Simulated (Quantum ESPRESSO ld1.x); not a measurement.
Input (ld1.x (Quantum ESPRESSO 7.5)):

```
 &input
    zed=101.0,
    iswitch=1,
    rel=2,
    dft='RXC-VWN',
    config='[Hg] 5f5',
    rel_dist='energy',
    lsmall=.true.,
    prefix='ld1',
    max_out_wfc=37,
    file_charge='ld1.rho',
 /
```

It prints (banner and zero overlaps left out):

```
     Program LD1 v.7.5 starts

     --------------------------- All-electron run ----------------------------

     dirac relativistic calculation

     atomic number is101.00
     dft =RXC-VWN   lsd =0 sic =0 latt =0  beta=0.20 tr2=1.0E-14
     Exchange-correlation= RXC-VWN
                           (   3   2   0   0   0   0   0)
     mesh =2153 r(mesh) =  99.57185 a.u. xmin = -8.00 dx = 0.00800
     1 Ry =  13.60569312 eV, c = 137.03599908

     n l j   nl                  e(Ry)          e(Ha)          e(eV)
     Spin orbit split results
     1 0 0.5 1S 1( 2.00)    -10682.2458     -5341.1229   -145339.3581
     2 0 0.5 2S 1( 2.00)     -2090.1920     -1045.0960    -28438.5109
     2 1 0.5 2P 1( 2.00)     -2020.8099     -1010.4049    -27494.5193
     2 1 1.5 2P 1( 4.00)     -1575.2788      -787.6394    -21432.7605
     3 0 0.5 3S 1( 2.00)      -560.8841      -280.4420     -7631.2163
     3 1 0.5 3P 1( 2.00)      -529.7154      -264.8577     -7207.1454
     3 1 1.5 3P 1( 4.00)      -424.3616      -212.1808     -5773.7333
     4 0 0.5 4S 1( 2.00)      -167.5492       -83.7746     -2279.6237
     4 1 0.5 4P 1( 2.00)      -153.1899       -76.5950     -2084.2550
     4 1 1.5 4P 1( 4.00)      -124.3436       -62.1718     -1691.7805
     3 2 1.5 3D 1( 4.00)      -377.6195      -188.8098     -5137.7753
     3 2 2.5 3D 1( 6.00)      -357.4361      -178.7181     -4863.1660
     5 0 0.5 5S 1( 2.00)       -56.3520       -28.1760      -766.7077
     5 1 0.5 5P 1( 2.00)       -50.3463       -25.1732      -684.9966
     5 1 1.5 5P 1( 4.00)       -42.5021       -21.2510      -578.2700
     4 2 1.5 4D 1( 4.00)      -102.2997       -51.1499     -1391.8586
     4 2 2.5 4D 1( 6.00)       -97.1793       -48.5896     -1322.1914
     6 0 0.5 6S 1( 2.00)       -24.6844       -12.3422      -335.8487
     5 2 1.5 5D 1( 4.00)       -33.7167       -16.8583      -458.7390
     5 2 2.5 5D 1( 6.00)       -32.4849       -16.2424      -441.9791
     4 3 2.5 4F 1( 6.00)       -68.0082       -34.0041      -925.2982
     4 3 3.5 4F 1( 8.00)       -66.5656       -33.2828      -905.6718
     5 3 2.5 5F 1( 5.00)       -22.1529       -11.0764      -301.4049
     5 3 3.5 5F 1( 0.00)       -21.8944       -10.9472      -297.8890
     Averaged results
     1 0     1S 1( 2.00)    -10682.2458     -5341.1229   -145339.3581
     2 0     2S 1( 2.00)     -2090.1920     -1045.0960    -28438.5109
     2 1     2P 1( 6.00)     -1723.7892      -861.8946    -23453.3468
     3 0     3S 1( 2.00)      -560.8841      -280.4420     -7631.2163
     3 1     3P 1( 6.00)      -459.4795      -229.7398     -6251.5374
     4 0     4S 1( 2.00)      -167.5492       -83.7746     -2279.6237
     4 1     4P 1( 6.00)      -133.9590       -66.9795     -1822.6053
     3 2     3D 1(10.00)      -365.5095      -182.7547     -4973.0098
     5 0     5S 1( 2.00)       -56.3520       -28.1760      -766.7077
     5 1     5P 1( 6.00)       -45.1168       -22.5584      -613.8456
     4 2     4D 1(10.00)       -99.2275       -49.6137     -1350.0583
     6 0     6S 1( 2.00)       -24.6844       -12.3422      -335.8487
     5 2     5D 1(10.00)       -32.9776       -16.4888      -448.6831
     4 3     4F 1(14.00)       -67.1839       -33.5919      -914.0831
     5 3     5F 1( 5.00)       -22.0052       -11.0026      -299.3958

     final scf error:  9.2E-15 reached in  35 iterations

     Etot =  -71330.149445 Ry,  -35665.074723 Ha, -970496.123768 eV

     Ekin =   92783.936815 Ry,   46391.968407 Ha, 1262389.771046 eV
     Encl = -187408.391791 Ry,  -93704.195895 Ha,-2549821.067381 eV
     Eh   =   24181.200565 Ry,   12090.600283 Ha,  329001.994236 eV
     Exc  =    -886.895034 Ry,    -443.447517 Ha,  -12066.821670 eV

     normalization and overlap integrals

     s(1S/1S) =  1.000000  <r> =   0.0118  <r2> =    0.0002  r(max) =   0.0068
     s(2S/2S) =  1.000000  <r> =   0.0488  <r2> =    0.0029  r(max) =   0.0418
     s(2P/2P) =  1.000000  <r> =   0.0390  <r2> =    0.0020  r(max) =   0.0299
     s(2P/2P) =  1.000000  <r> =   0.0505  <r2> =    0.0031  r(max) =   0.0392
     s(3S/3S) =  1.000000  <r> =   0.1277  <r2> =    0.0188  r(max) =   0.1192
     s(3P/3P) =  1.000000  <r> =   0.1193  <r2> =    0.0168  r(max) =   0.1100
     s(3P/3P) =  1.000000  <r> =   0.1398  <r2> =    0.0228  r(max) =   0.1291
     s(4S/4S) =  1.000000  <r> =   0.2750  <r2> =    0.0856  r(max) =   0.2631
     s(4P/4P) =  1.000000  <r> =   0.2719  <r2> =    0.0844  r(max) =   0.2589
     s(4P/4P) =  1.000000  <r> =   0.3108  <r2> =    0.1098  r(max) =   0.2967
     s(3D/3D) =  1.000000  <r> =   0.1198  <r2> =    0.0168  r(max) =   0.0992
     s(3D/3D) =  1.000000  <r> =   0.1257  <r2> =    0.0184  r(max) =   0.1040
     s(5S/5S) =  1.000000  <r> =   0.5522  <r2> =    0.3409  r(max) =   0.5320
     s(5P/5P) =  1.000000  <r> =   0.5668  <r2> =    0.3607  r(max) =   0.5449
     s(5P/5P) =  1.000000  <r> =   0.6420  <r2> =    0.4618  r(max) =   0.6144
     s(4D/4D) =  1.000000  <r> =   0.3038  <r2> =    0.1063  r(max) =   0.2828
     s(4D/4D) =  1.000000  <r> =   0.3148  <r2> =    0.1139  r(max) =   0.2920
     s(6S/6S) =  1.000000  <r> =   1.0571  <r2> =    1.2372  r(max) =   1.0334
     s(5D/5D) =  1.000000  <r> =   0.6858  <r2> =    0.5309  r(max) =   0.6446
     s(5D/5D) =  1.000000  <r> =   0.7081  <r2> =    0.5656  r(max) =   0.6656
     s(4F/4F) =  1.000000  <r> =   0.2963  <r2> =    0.1018  r(max) =   0.2429
     s(4F/4F) =  1.000000  <r> =   0.3015  <r2> =    0.1053  r(max) =   0.2468
     s(5F/5F) =  1.000000  <r> =   0.8165  <r2> =    0.7612  r(max) =   0.7385
     s(5F/5F) =  1.000000  <r> =   0.8276  <r2> =    0.7816  r(max) =   0.7444

     ------------------------ End of All-electron run ------------------------
```

Run on one thread of a shared host, so times are rough (Intel(R) Xeon(R) Processor @ 2.60GHz): 0.92 s of CPU time, 0.97 s wall, 35 iterations on 2153 mesh points.
